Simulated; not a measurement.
A set of 12 reactions (bond dissociation), with CCSD(T)/CBS values in kJ/mol:

| reaction | ΔE |
| --- | --- |
| `C[N]([GeH3])[SiH2]F` → `C[N][GeH3]`• + `F[SiH2]`• | 484.4 |
| `C[SiH](Cl)[SbH2]` → `[SbH2]`• + `C[SiH]Cl`• | 269.7 |
| `B[Si](Cl)(Cl)Cl` → `[BH2]`• + `Cl[Si](Cl)Cl`• | 385.2 |
| `C[N]([SiH3])[GeH3]` → `[CH3]`• + `[SiH3][N][GeH3]`• | 395.8 |
| `C=COCC` → `[CH3]`• + `[CH2]OC=C`• | 406.0 |
| `[OH][Sn]([F])([Cl])[Br]` → `[OH]`• + `[F][Sn]([Cl])[Br]`• | 386.1 |
| `C[NH][GeH2][Cl]` → `[Cl][GeH2]`• + `C[NH]`• | 376.7 |
| `[CH3][GeH3]` → `[CH3]`• + `[GeH3]`• | 357.1 |
| `F[SiH](Cl)[GeH3]` → Cl• + `F[SiH][GeH3]`• | 480.8 |
| `CO[SiH2][O][GeH3]` → `C[O]`• + `[SiH2][O][GeH3]`• | 522.1 |
| `[BH2][GaH2]` → `[BH2]`• + `[GaH2]`• | 349.9 |
| `FC(F)(F)F` → `F[C](F)F`• + F• | 556.5 |

Program: an electronic-structure code. Geometries: PBE0-D4/def2-TZVP. ΔE: electronic, gas phase. CBS: MP2 limit from def2 TZ/QZ plus the TZ coupled-cluster correction, frozen cores. This one scheme is used for every species, atoms too. DFT in def2-TZVPP. B3LYP here is the variant with VWN-RPA as its local correlation; programs differ in this. No spin–orbit coupling; open shells (•) take unrestricted orbitals. Spin–orbit coupling would lower the free atoms: a little for Cl, F. def2 core potentials past Kr. Bonds to Br, Ga, Ge, Sb, Sn are less sure, by a few kJ/mol each and by 10 to 20 or more in all where they break to atoms, as the def2 sets lack core-valence functions. Scalar relativity is left out up to krypton. One conformer a species, not always the lowest.

(1) Give the mean, mean absolute and largest difference (level minus CCSD(T)/CBS, kJ/mol) for: r2SCAN-D4, B3LYP-D4, ωB97X-V, ωB97M-V, PBE, r2SCAN, B3LYP, HF/def2-TZVPP, MP2/def2-TZVPP, SCS-MP2/def2-TZVPP, HF/def2-QZVPP, MP2/def2-QZVPP, SCS-MP2/def2-QZVPP, HF/CBS(def2). (An estimate is asked.)

The largest T1 diagnostic in the set is 0.019, for `C[O]`• (customary mark 0.045).

CCSD(T)/CBS is a level of theory with its own doubt, and the functionals carry their triple-zeta basis error, so these figures describe this set and don't rank the functionals.

## Answers

(1) The calculation gave: 
```tsv
level	mean	mean absolute	largest
r2SCAN-D4	-34.4	34.4	-46.8
B3LYP-D4	-30.3	30.3	-49.9
ωB97X-V	-7.2	7.8	-19.3
ωB97M-V	-7.2	8.4	-22.6
PBE	-29.0	29.0	-56.8
r2SCAN	-36.4	36.4	-50.1
B3LYP	-42.1	42.1	-58.4
HF/def2-TZVPP	-132.9	132.9	-178.9
MP2/def2-TZVPP	9.0	14.1	26.6
SCS-MP2/def2-TZVPP	0.3	7.6	-15.7
HF/def2-QZVPP	-133.2	133.2	-178.8
MP2/def2-QZVPP	16.4	18.2	32.1
SCS-MP2/def2-QZVPP	8.4	10.2	20.4
HF/CBS(def2)	-133.2	133.2	-178.8
```

Wall times of runs on species here (2 to 13 atoms): PBE0-D4/def2-TZVPP single point (31 runs), 0.35 to 20 s each on 2 to 4 threads, plus one NVIDIA H100 GPU for 2 of the runs; wB97X-V/def2-TZVPP single point (31 runs), 0.86 to 31 s each on 2 to 4 threads, plus one NVIDIA H100 GPU for 2 of the runs; MP2/def2-QZVPP single point (24 runs), 4.4 to 84 s each on 2 to 4 threads, plus one NVIDIA H100 GPU for 2 of the runs; PBE0-D4/def2-TZVP vibrational analysis (29 runs), 1.7 s to 9.5 min each on 2 to 4 threads, plus one NVIDIA H100 GPU for one of the runs. They ran on various AMD EPYC, Arm Neoverse and Intel Xeon processors (where recorded). Some hosts and some GPUs were shared with other jobs. The program was a development build.
